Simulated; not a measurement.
Nudged elastic band run: CH$_{2}$FOSi

input.yaml

```yaml
crystal:
  periodic: [false, false, false]
  atoms:
    - { symbol: C, position_ang: [-0.713362, 0.967087, -0.691959] }
    - { symbol: Si, position_ang: [-0.119, -0.424563, -0.076577] }
    - { symbol: O, position_ang: [1.080045, -0.644749, 0.992324] }
    - { symbol: F, position_ang: [-0.6131, -1.881949, -0.424261] }
    - { symbol: H, position_ang: [-1.143496, 1.839615, -1.120817] }
    - { symbol: H, position_ang: [1.508913, 0.144558, 1.321279] }
magnetization:
  spin_polarized: true
  initial_magnetization: 1
basis:
  gaussian: { orbitals: "6-31G*" }
hamiltonian:
  xc: { name: BHLYP }
  dispersion: d4
neb:
  order_check: false
  images: 5
  f_tol: 0.05
  max_iterations: 60
  final_atoms:
    - { symbol: C, position_ang: [-0.80253553, 1.0240615, -0.86569898] }
    - { symbol: Si, position_ang: [-0.10109652, -0.18062607, -0.01229512] }
    - { symbol: O, position_ang: [1.10033901, -0.06092147, 1.06951065] }
    - { symbol: F, position_ang: [-0.35554357, -1.73045929, -0.25077757] }
    - { symbol: H, position_ang: [-1.38436304, 1.81481088, -1.27398149] }
    - { symbol: H, position_ang: [1.54319965, -0.86686656, 1.33323152] }
  initial_path:
    images:
      - { positions_ang: [[-0.713362, 0.967087, -0.691959], [-0.119, -0.424563, -0.076577], [1.080045, -0.644749, 0.992324], [-0.6131, -1.881949, -0.424261], [-1.143496, 1.839615, -1.120817], [1.508913, 0.144558, 1.321279]] }
      - { positions_ang: [[-0.6409361, 1.10234454, -0.69995954], [-0.10726835, -0.36649176, -0.10456901], [1.1488838, -0.58389586, 0.88176206], [-0.59696819, -1.85047199, -0.33140746], [-1.24135376, 1.73103371, -1.16313202], [1.43764261, -0.03251964, 1.41729496]] }
      - { positions_ang: [[-0.56851021, 1.23760209, -0.70796008], [-0.09553671, -0.30842053, -0.13256101], [1.21772261, -0.52304272, 0.77120012], [-0.58083638, -1.81899498, -0.23855392], [-1.33921152, 1.62245242, -1.20544704], [1.36637222, -0.20959729, 1.51331092]] }
      - { positions_ang: [[-0.49608431, 1.37285963, -0.71596061], [-0.08380506, -0.25034929, -0.16055302], [1.28656141, -0.46218958, 0.66063818], [-0.56470457, -1.78751796, -0.14570038], [-1.43706928, 1.51387113, -1.24776206], [1.29510182, -0.38667493, 1.60932688]] }
      - { positions_ang: [[-0.59823472, 1.25659359, -0.7658734], [-0.08956888, -0.22710822, -0.11113372], [1.22448728, -0.32843354, 0.79692901], [-0.49498424, -1.7684984, -0.18072611], [-1.41950053, 1.61418438, -1.25650187], [1.3778011, -0.54673881, 1.5172951]] }
      - { positions_ang: [[-0.70038513, 1.14032754, -0.81578619], [-0.0953327, -0.20386714, -0.06171442], [1.16241315, -0.1946775, 0.93321983], [-0.42526391, -1.74947885, -0.21575184], [-1.40193178, 1.71449763, -1.26524168], [1.46050037, -0.70680268, 1.42526331]] }
      - { positions_ang: [[-0.80253553, 1.0240615, -0.86569898], [-0.10109652, -0.18062607, -0.01229512], [1.10033901, -0.06092147, 1.06951065], [-0.35554357, -1.73045929, -0.25077757], [-1.38436304, 1.81481088, -1.27398149], [1.54319965, -0.86686656, 1.33323152]] }
```

Command:

```bash
$ dft run input.yaml --threads 1 --pin off --max-ram 2048MiB --backend cpu --events-out ev --progress --plain --runs-dir out
```

Output, in part (warnings, iteration lines, the closing report on the highest movable image, with atoms numbered from 0):

```
NEB end point (image 0): max|allowed force component| = 1.257e-2 eV/Å (the criterion of neb.relax_end_points is 1.000e-2)
NEB end point (image 6): max|allowed force component| = 7.989e-3 eV/Å (the criterion of neb.relax_end_points is 1.000e-2)
NEB iter   1: max|band force component| = 1.799e1 eV/Å  barrier→ = 2.0395 eV  barrier← = 2.0089 eV  Δτ_max = 0.1581 Å  (576 SCF iters)
NEB iter   2: max|band force component| = 1.270e0 eV/Å  barrier→ = 0.7801 eV  barrier← = 0.7495 eV  Δτ_max = 0.2000 Å  (258 SCF iters)
NEB iter   3: max|band force component| = 1.388e0 eV/Å  barrier→ = 0.4061 eV  barrier← = 0.3755 eV  Δτ_max = 0.2000 Å  (259 SCF iters)
NEB iter   4: max|band force component| = 1.002e0 eV/Å  barrier→ = 0.2483 eV  barrier← = 0.2177 eV  Δτ_max = 0.1143 Å  (243 SCF iters)
NEB iter   5: max|band force component| = 8.507e-1 eV/Å  barrier→ = 0.1764 eV  barrier← = 0.1459 eV  Δτ_max = 0.2000 Å  (226 SCF iters)
NEB iter   6: max|band force component| = 7.280e-1 eV/Å  barrier→ = 0.1471 eV  barrier← = 0.1165 eV  Δτ_max = 0.1952 Å  (233 SCF iters)
NEB iter   7: max|band force component| = 1.286e0 eV/Å  barrier→ = 0.1709 eV  barrier← = 0.1404 eV  Δτ_max = 0.1011 Å  (227 SCF iters)
NEB iter   8: max|band force component| = 4.519e-1 eV/Å  barrier→ = 0.1009 eV  barrier← = 0.0704 eV  CI = image 3  Δτ_max = 0.1412 Å  (223 SCF iters)
NEB iter   9: max|band force component| = 5.979e-1 eV/Å  barrier→ = 0.1001 eV  barrier← = 0.0695 eV  CI = image 3  Δτ_max = 0.0656 Å  (218 SCF iters)
NEB iter  10: max|band force component| = 1.563e-1 eV/Å  barrier→ = 0.1020 eV  barrier← = 0.0715 eV  CI = image 3  Δτ_max = 0.0705 Å  (224 SCF iters)
NEB iter  11: max|band force component| = 3.627e-1 eV/Å  barrier→ = 0.1015 eV  barrier← = 0.0709 eV  CI = image 3  Δτ_max = 0.0358 Å  (216 SCF iters)
NEB iter  12: max|band force component| = 1.540e-1 eV/Å  barrier→ = 0.1009 eV  barrier← = 0.0704 eV  CI = image 3  Δτ_max = 0.0716 Å  (204 SCF iters)
NEB iter  13: max|band force component| = 2.870e-1 eV/Å  barrier→ = 0.1004 eV  barrier← = 0.0698 eV  CI = image 3  Δτ_max = 0.0357 Å  (203 SCF iters)
NEB iter  14: max|band force component| = 1.234e-1 eV/Å  barrier→ = 0.1002 eV  barrier← = 0.0697 eV  CI = image 3  Δτ_max = 0.0697 Å  (221 SCF iters)
NEB iter  15: max|band force component| = 5.965e-1 eV/Å  barrier→ = 0.1001 eV  barrier← = 0.0695 eV  CI = image 3  Δτ_max = 0.0357 Å  (226 SCF iters)
NEB iter  16: max|band force component| = 2.010e-1 eV/Å  barrier→ = 0.0999 eV  barrier← = 0.0693 eV  CI = image 3  Δτ_max = 0.0265 Å  (214 SCF iters)
NEB iter  17: max|band force component| = 7.086e-2 eV/Å  barrier→ = 0.0997 eV  barrier← = 0.0692 eV  CI = image 3  Δτ_max = 0.0071 Å  (199 SCF iters)
NEB iter  18: max|band force component| = 4.837e-2 eV/Å  barrier→ = 0.0996 eV  barrier← = 0.0691 eV  CI = image 3  Δτ_max = 0.0000 Å  (445 SCF iters)
Total energy: -13706.57133414 eV, -503.7072058818 hartree
Atom 0 at    -0.786047     1.000520    -0.717140 Å, force     0.004769    -0.000788    -0.011590 eV/Å
Atom 1 at    -0.043303    -0.341183    -0.140505 Å, force    -0.002484    -0.005302     0.007660 eV/Å
Atom 2 at     1.361992    -0.430124     0.666039 Å, force    -0.000793     0.005108    -0.000189 eV/Å
Atom 3 at    -0.700007    -1.783610    -0.148450 Å, force     0.000684     0.000756    -0.000178 eV/Å
Atom 4 at    -1.211238     1.807325    -1.265124 Å, force    -0.002102     0.002560     0.006073 eV/Å
Atom 5 at     1.378603    -0.252929     1.605169 Å, force    -0.000074    -0.002333    -0.001776 eV/Å
Dipole moment:     0.123953     0.119146     0.337489 e Å
```

The run converged. A vibrational analysis at the climbing image gives one clearly imaginary mode, 283i cm⁻¹: a first-order saddle point.

Final band (atoms are numbered from 1 in the order of the input):

```tsv
image	path coordinate (Å)	energy (eV)	dihedral F4–Si2–O3–H6 (°)
0	0.00	0.000	180
1	0.28	0.027	-151
2	0.56	0.078	-121
3	0.83	0.100	-92
4	1.23	0.068	-52
5	1.62	0.033	-16
6	2.01	0.031	7
```

The run took 6 min on 1 thread of Arm Neoverse V1, on a shared host, peak memory 0.16 GiB.
